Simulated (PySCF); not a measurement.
## A computed series M(NH2)4

Computed with PySCF 2.14.0, PBE0, def2-SVP on the ligands, density fitting, scalar-relativistic core potentials, no spin-orbit coupling, vacuum. Each member is relaxed from one template within its symmetry. Distances are means of the shortest metal–ligand contacts, charges and spins Mulliken's; removal energies are rigid, with the ligand's formal charge and no counterpoise, so too large; for an anion taken off a cation in vacuum most of it is the attraction of opposite charges, and multiply charged cations can part far more cheaply with an electron moved from ligand to metal. lcecp potentials hold a fixed number of 4f electrons in the core, out of states, spins and gaps.

```tsv
metal	basis on the metal	point group	M–NH2 (Å)	charge on M (e)	removal of one NH2 (eV)	strongest infrared band, degenerate modes summed (cm⁻¹)	unstable modes (below −25 cm⁻¹)
Ce	lcecp-2-SVP with ECP46	S4	2.201	1.21	10.76	566	0
Pr	lcecp-2-SVP with ECP47	S4	2.189	1.02	10.87	–	not given
Nd	lcecp-2-SVP with ECP48	S4	2.174	1.04	10.95	–	not given
Tb	lcecp-2-SVP with ECP53	S4	2.110	0.98	11.29	–	not given
Hf	def2-SVP with ECP60	S4	2.050	0.94	11.67	615	0
Pb	def2-SVP with ECP60	S4	2.154	0.74	11.03	–	1 (soft)
Th	Stuttgart RSC 1997 with ECP60	S4	2.271	0.99	10.63	517	0
```

A further member has point group S4, M–NH2 (Å) 2.100, charge on M (e) 0.94, removal of one NH2 (eV) 11.31. Which metal is it?

Dy, lcecp-2-SVP with ECP54. The answer isn't unique; the calculation gave this one.

From Ce to Dy the M–NH2 distance shrinks by 0.10 Å, the lanthanide contraction, and the energy to remove one NH2 rises by 0.55 eV.

Members with unstable modes aren't minima as they stand: saddle points kept by symmetry or, where the modes are soft, flat surfaces and noise. Moved off a saddle point of the template and relaxed again: Ce, Pr, Nd, Tb, Dy, Hf, Pb, Th. One start shape was tried for each, so a minimum needn't be the lowest isomer. Oxidation states forced by the potential, rare, strongly oxidising or of another configuration in reality: Pr(NH2)4, Nd(NH2)4, Tb(NH2)4, Dy(NH2)4.

Timing: 28 timed runs behind this (inputs of 13 atoms) needed 1.9 s to 4.6 min of wall time each (median 36 s), on 2 to 4 threads of Arm Neoverse V1 or Arm Neoverse V2. The hosts were shared, so the times are rough.
